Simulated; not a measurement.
Reactions of C2H3Cl3SSi (`C=CS[Si](Cl)(Cl)Cl`).

Gas-phase electronic energies from the program, PBE0-D4/def2-TZVP geometries. CCSD(T)/CBS adds triple-zeta CCSD(T) − MP2 to the extrapolated MP2 energy (def2 sets, frozen cores). This one scheme is used for every species. Functionals use def2-TZVPP. For Br outer-core shells are correlated without core-valence functions, which leaves a few kJ/mol of doubt a bond. Scalar relativity is left out up to krypton. Each species was taken in one conformer, which may not be the lowest.

| reaction | ωB97M-V (kJ/mol) | CCSD/CBS(def2) (kJ/mol) | ωB97X-V (kJ/mol) | CCSD(T)/CBS(def2) (kJ/mol) |
| --- | --- | --- | --- | --- |
| `C=CS[Si](Cl)(Cl)Cl` + HBr → `Cl[Si](Cl)(Cl)Br` + `C=CS` | -30 | -34 | -30 | -30 |
| `C=CS[Si](Cl)(Cl)Cl` + `O[Si](F)(F)F` → `F[Si](F)(F)O[Si](Cl)(Cl)Cl` + `C=CS` | -63 | -68 | -64 | -62 |
| `C=CS[Si](Cl)(Cl)Cl` + `CCN` → `C=CNCC` + `S[Si](Cl)(Cl)Cl` | -17 | -14 | -19 | -10 |
| `C=CS[Si](Cl)(Cl)Cl` + `O[Si](O)(O)S` → `S[Si](Cl)(Cl)Cl` + `C=CS[Si](O)(O)O` | -1 | 0 | -1 | 0 |
| `C=CS[Si](Cl)(Cl)Cl` + H₂S → `S[Si](Cl)(Cl)Cl` + `C=CS` | -3 | -4 | -4 | -1 |
| `C=CS[Si](Cl)(Cl)Cl` + `N=C=O` → `O=C=N[Si](Cl)(Cl)Cl` + `C=CS` | -37 | -43 | -39 | -36 |
| `C=CS[Si](Cl)(Cl)Cl` + `OBS` → `C=CSBO` + `S[Si](Cl)(Cl)Cl` | 1 | 0 | 1 | 1 |
| `C=CS[Si](Cl)(Cl)Cl` + `OB(O)O` → `OB(O)O[Si](Cl)(Cl)Cl` + `C=CS` | -54 | -57 | -55 | -51 |

Largest T1 diagnostic: 0.018, for `N=C=O`.

Wall times of runs on species here: PBE0-D4/def2-TZVP vibrational analysis (12 runs), 2.9 s to 3.1 min each. They ran on 2 to 4 threads of various AMD EPYC, Arm Neoverse and Intel Xeon processors (where recorded), plus one NVIDIA H100 GPU for one of the runs. Some shared hosts and GPUs; development build.
